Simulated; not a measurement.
The first iterations of a band of CH₄B₂O (8 atoms, charge 0, multiplicity 1).

All numbers below come from an electronic-structure code, RKS B3LYP-D4/STO-3G.

```
movable images  : 5
climbing image  : yes
spring          : 5.0 eV/Å²
optimiser       : quadratic models (default)
start path      : through a guess of the saddle point
force threshold : 0.05 eV/Å
iteration limit : 60
end points      : relaxed
```

First end point:

```xyz
8
Properties=species:S:1:pos:R:3
B -0.555 0.651 -0.622
C 0.683 0.327 0.315
B -0.123 -1.036 0.228
O -0.911 -0.693 -0.900
H -1.201 1.575 -0.945
H 0.858 0.850 1.263
H 1.623 0.281 -0.256
H -0.282 -2.011 0.861
```

Last end point:

```xyz
8
Properties=species:S:1:pos:R:3
B -0.304 1.362 -0.190
C 0.884 0.289 0.433
B -0.163 -0.762 0.102
O -0.790 -0.003 -0.963
H -1.736 -0.200 -1.274
H 1.306 0.368 1.441
H 1.683 0.436 -0.314
H -0.788 -1.547 0.709
```

| iteration | highest image above the first end (eV) | largest band force component (eV/Å) |
| --- | --- | --- |
| 1 | 7.039 | 7.523 |
| 2 | 6.285 | 2.852 |
| 3 | 5.992 | 1.103 |

Q: Does the band converge within its limit, and where does its top end?

A: It converged. It ended after 10 iterations with the highest image 5.797 eV above the first end. Neighbouring images differ by up to 2.4 eV, so the band resolves the path poorly. A vibrational analysis at the climbing image gives one clearly imaginary mode, 1375i cm⁻¹: a first-order saddle point. The orbitals stay closed-shell, which can raise the energy where a bond breaks towards radicals; this wasn't checked here. Limits of this set-up: minimal basis.

Run time: 48 s on 1 thread of Arm Neoverse V2, on a shared host, peak memory 0.18 GiB.
